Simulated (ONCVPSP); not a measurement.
**Which change was made? (Po, ONCV)**

ONCVPSP 4.0.1 input, shortened (lines: element, Z, core and valence counts, functional; n l f; lmax; l rc ep ncon nbas qcut; lloc lpopt rc5 dvloc0; l nproj debl; icmod fcfact rcfact), LDA (Perdew-Wang 92), scalar-relativistic:

```
  Po 84.00   12    3  -001012      upf
    1    0    2.00
    2    0    2.00
    2    1    6.00
    3    0    2.00
    3    1    6.00
    3    2   10.00
    4    0    2.00
    4    1    6.00
    4    2   10.00
    4    3   14.00
    5    0    2.00
    5    1    6.00
    5    2   10.00
    6    0    1.00
    6    1    5.00
    2
    0    1.60    0.00    3    8    3.20
    1    2.25    0.00    5    8    4.40
    2    1.25    0.00    3    8    8.40
    4    2    1.00    1.00
    0    2    1.70
    1    3    3.00
    2    3    3.70
    0    0.00    0.00
```

Cutoffs, loose and tight: the cutoffs (Ha) at which the residual kinetic energy of the hardest occupied pseudo-wave falls to 1 and 0.1 mHa per electron. They do not see the model core or the augmentation charge, which bear on the density cutoff. Test errors are all-electron minus pseudo excitation energies from the reference, over the configurations 5d10 6s2 6p4; 5d10 6s2 6p3; 5d10 6s2 6p2; 5d9 6s2 6p4; variants that change the core or the reference have their own tests.

The base gives: outcome: generated; cutoff, loose: 28 Ha; cutoff, tight: 65 Ha; bound ghosts: s; GHOST(+) flags above zero: p; largest test error (meV): -104.

(1) After one change the result is: outcome: generated; cutoff, loose: 28 Ha; cutoff, tight: 65 Ha; bound ghosts: s, p; GHOST(+) flags above zero: p; largest test error (meV): -124. Which change was it?
A. s: rc 2.26
B. core [Xe] 4f14 5d10, valence charge 6; reference 6s2 6p2; waves now 6s: rc 1.80 bohr, ncon 4, nbas 7, qcut 3.6 1/bohr, 2 projectors, debl 0.8 Ha; 6p: rc 1.80 bohr, ncon 4, nbas 7, qcut 5.5 1/bohr, 2 projectors, debl 1.6 Ha; local potential polynomial inside 1.40 bohr (lpopt 5, dvloc0 1 Ha)
C. core correction polynomial model core, fcfact 0.3
D. p: debl 0.3

## Answers

(1) D. The others give: s: rc 2.26 → outcome: generated; cutoff, loose: 28 Ha; cutoff, tight: 38 Ha; bound ghosts: s; GHOST(+) flags above zero: p; largest test error (meV): +73 | core correction polynomial model core, fcfact 0.3 → outcome: generated; cutoff, loose: 28 Ha; cutoff, tight: 65 Ha; bound ghosts: s; GHOST(+) flags above zero: p; largest test error (meV): -137 | core [Xe] 4f14 5d10, valence charge 6; reference 6s2 6p2; waves now 6s: rc 1.80 bohr, ncon 4, nbas 7, qcut 3.6 1/bohr, 2 projectors, debl 0.8 Ha; 6p: rc 1.80 bohr, ncon 4, nbas 7, qcut 5.5 1/bohr, 2 projectors, debl 1.6 Ha; local potential polynomial inside 1.40 bohr (lpopt 5, dvloc0 1 Ha) → outcome: failed: ERROR pspot: first pseudo wave function has node, program will stop.

Timing: 5 timed runs behind this (1 unconverged or failed) lasted 0.45 to 9.1 s of wall time each (median 8.2 s), on one thread (processor not recorded).
